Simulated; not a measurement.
Task: Species: the dubnium ion Db2+. Configuration: [Hg] 5f14 6p5.5 6d2 7s1 6f0.5 (fractional occupations, a model configuration). Calculated with a radial shooting solver on a logarithmic mesh with Libxc functionals: Dirac Kohn-Sham, PW91, spin-unpolarised, spherical densities, point nucleus; open shells are shared between the two j in proportion to 2j + 1. Some entries of the table are withheld. Estimate them.

orbital      occ.  eigenvalue (Ry)  <r> (bohr)
1s1/2           2        -11895.59     0.01100
2s1/2           2        -2345.041     0.04529
2p1/2           2        -2268.090     0.03589
2p3/2           4        -1709.854     0.04810
3s1/2           2        -617.0555      0.1191
3p1/2           2        -582.6079      0.1110
3p3/2           4        -449.5799      0.1328
3d3/2           4        -399.0484      0.1136
3d5/2           6        -374.6573      0.1197
4s1/2           2        -170.3334         (1)
4p1/2           2        -154.3423      0.2530
4p3/2           4        -117.4451      0.2937
4d3/2           4        -93.37027      0.2862
4d5/2           6        -87.05794      0.2974
4f5/2           6        -55.34970      0.2782
4f7/2           8        -53.54721      0.2835
5s1/2           2        -42.05785      0.5150
5p1/2           2        -35.30196      0.5282
5p3/2           4        -25.32621      0.6120
5d3/2           4        -15.73261         (2)
5d5/2           6        -14.28502         (3)
6s1/2           2         -7.76761       1.107
6p1/2     1.83333              (4)       1.211
6p3/2     3.66667              (5)       1.463
5f5/2           6         -3.45078      0.8827
5f7/2           8         -3.20397      0.9078
7s1/2           1         -1.68525       2.676
6d3/2         0.8         -1.66254       2.014
6d5/2         1.2         -1.54065       2.128
6f5/2    0.214286         -0.42478       5.580
6f7/2    0.285714         -0.42262       5.633

Result: 
(1) 4s1/2 <r> (bohr): 0.2564
(2) 5d3/2 <r> (bohr): 0.6598
(3) 5d5/2 <r> (bohr): 0.6871
(4) 6p1/2 eigenvalue (Ry): -5.62571
(5) 6p3/2 eigenvalue (Ry): -3.91170

Run time: the calculation behind this took 0.36 s of wall time on one thread of Arm Neoverse N1. The host was shared, so the time is rough.
